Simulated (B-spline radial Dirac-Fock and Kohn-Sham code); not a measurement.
**Subshell cross sections of Fr⁷⁺, photon energy 300 eV**

System: the Fr⁷⁺ ion, configuration [Xe] 4f14 5d10 6s2.

Input of the calculation (task.json; shells as n, l, electrons):

```json
{"items": [{
  "Z": 87,
  "q": 7,
  "cfg": [[1, 0, 2], [2, 0, 2], [2, 1, 6], [3, 0, 2], [3, 1, 6], [3, 2, 10], [4, 0, 2], [4, 1, 6], [4, 2, 10], [4, 3, 14], [5, 0, 2], [5, 1, 6], [5, 2, 10], [6, 0, 2]],
  "A": 223,
  "rrms": 5.6951,
  "do": ["binding", "quiet", "photo"],
  "hv": [39.3, 51.3, 79.6, 100, 300, 322.0, 600, 2310.0, 2984.4, 5414.7, 6000, 22162.9, 25400.0, 72800.0, 137000.0, 150000]
}]}
```

Run with: `python xray_run.py task.json out`

Model: a relativistic central-field model (Hartree-Slater potential of the initial state, Latter tail, multipole expansion of the photon field, Dirac-Fock thresholds). Program: an atomic code on a B-spline grid. The asymmetry parameter β is from the dipole term alone. Kinetic energies are from the vacuum level.

The last column is dσ/dΩ = σ/(4π) · [1 + β P₂(cos θ)] at θ = 0° from the polarisation vector of linearly polarised light.

```tsv
subshell	electrons	binding (eV)	kinetic (eV)	σ (kb)	β	dσ/dΩ (kb/sr)
O2 (5p1/2)	2	271.9	28.08	61.5	0.36	6.65
O3 (5p3/2)	4	236.0	64.01	192	-0.32	10.4
O4 (5d3/2)	4	151.2	148.8	71.6	-0.79	1.18
O5 (5d5/2)	6	146.1	153.9	125	-0.60	3.93
P1 (6s)	2	105.7	194.3	23.4	1.50	4.66
```

Branching ratios of the spin-orbit partners (statistical value in brackets): 5p 3.12 (2.00), 5d 1.74 (1.50).
